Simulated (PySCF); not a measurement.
What settings do to a single point of Fr2F2

The sound run of Fr2F2 (singlet) uses PySCF 2.14.0, RKS r2SCAN, Fr CRENBL with ECP78, F def2-SVP; non-relativistic Hamiltonian with scalar-relativistic core potentials where named; density fitting; no spin-orbit coupling, grid (50, 194), threshold 1e-8 Eh and 55 cycles, at the relaxed geometry:

```xyz
4

Fr    0.0000    0.0000    2.0909
Fr    0.0000    0.0000   -2.0909
F     1.5960    0.0000    0.0000
F    -1.5960    0.0000    0.0000
```

There Fr1 has a Mulliken charge of 0.58 e and the dipole about the centre of mass is 0.00 D. Each run below changes one thing and starts from free metal ions and neutral atoms unless it says otherwise; with 55 cycles, smearing, a level shift and second-order steps follow where DIIS fails, and their cycles count. Energy shifts count from the sound run.

| change | outcome | cycles | energy shift (eV) | largest force component (eV/Å) | charge on Fr1 (e) | dipole about the centre of mass (D) |
| --- | --- | --- | --- | --- | --- | --- |
| cycle limit 5 | not converged | 5 | – | – | – | – |
| all coordinates × 1.05 | converged | 12 | 0.14 | 0.85 | 0.59 | 0.00 |
| threshold 1e-05 | converged | 10 | 0.0000 | 0.00 | 0.58 | 0.00 |

Task: One further run converged with energy shift (eV) 61.12, largest force component (eV/Å) 1.18, charge on Fr1 (e) -0.34, dipole about the centre of mass (D) 0.00. Which change was it?
A. spin (2S) set to 12, limit 97 cycles
B. start from a density of up to 30 smeared cycles (not counted)
C. grid (30, 86)

Result: A.

Task: And the other changes listed?

Result: 
```json
{"change": "start from a density of up to 30 smeared cycles (not counted)", "outcome": "converged", "cycles": "7", "energy shift (eV)": "0.0000", "largest force component (eV/Å)": "0.00", "charge on Fr1 (e)": "0.58", "dipole about the centre of mass (D)": "0.00"}
{"change": "grid (30, 86)", "outcome": "converged", "cycles": "12", "energy shift (eV)": "-0.11", "largest force component (eV/Å)": "0.26", "charge on Fr1 (e)": "0.58", "dipole about the centre of mass (D)": "0.00"}
```

Unsound on purpose, so not properties of the compound: spin (2S) set to 12, limit 97 cycles.

Forces carry noise of the integration grid, about 0.01 to 0.03 eV/Å.

No frequency check is given that shows the relaxed geometry to be a minimum.

Time and hardware: 8 timed runs behind this (inputs of 4 atoms; 1 unconverged or failed) lasted 1.3 s to 1.7 min of wall time each (median 4.9 s), on 2 threads of Arm Neoverse V1. The hosts were shared with other jobs.
